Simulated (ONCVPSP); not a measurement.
Po: ONCV pseudisation with PBEsol, fully relativistic reference atom.

Po (Z = 84), optimised norm-conserving Vanderbilt (ONCV), made with ONCVPSP 4.0.1 (PBEsol, fully relativistic). Core [Kr] 4d10 4f14, reference 5s2 5p6 5d10 6s2 6p4. Waves: 5s+6s: rc 1.35 bohr, ncon 4, nbas 7, qcut 7.8 1/bohr, 2 projectors; 5p+6p: rc 1.70 bohr, ncon 4, nbas 7, qcut 8.2 1/bohr, 2 projectors; 5d: rc 1.55 bohr, ncon 4, nbas 9, qcut 9.8 1/bohr, 2 projectors, debl 0.7 Ha. Local part: polynomial inside 1.25 bohr (lpopt 3, dvloc0 1 Ha). Core correction: Teter function, fcfact 5.75, rcfact 1.45.

Open shells are filled in proportion to 2j + 1.

In the d channel the program set the typed energies aside and used -1.162, 0.250 Ha (j = l + 1/2; the other j can differ).

Q: Estimate the cutoffs (Ha) at which the residual kinetic energy of the hardest occupied pseudo-wave falls to 1 and 0.1 mHa per electron.

A: 31 Ha and 72 Ha.

Q: Does the potential have ghost states?

A: No bound ghost flagged; no localised positive-energy state flagged.

Q: Tests: 5s2 5p6 5d10 6s2 6p3; 5s2 5p6 5d10 6s2 6p2; 5s2 5p6 5d10 6s2 6p1; 5s2 5p6 5d10 6s2 6p0. Which has the largest error in its energy relative to the reference configuration, and how large is it?

A: 5s2 5p6 5d10 6s2 6p0, with -6.9 meV (all-electron minus pseudo) on +87.39 eV.

Cost: the ONCVPSP run behind this took 6.7 s of wall time on one thread (processor not recorded).
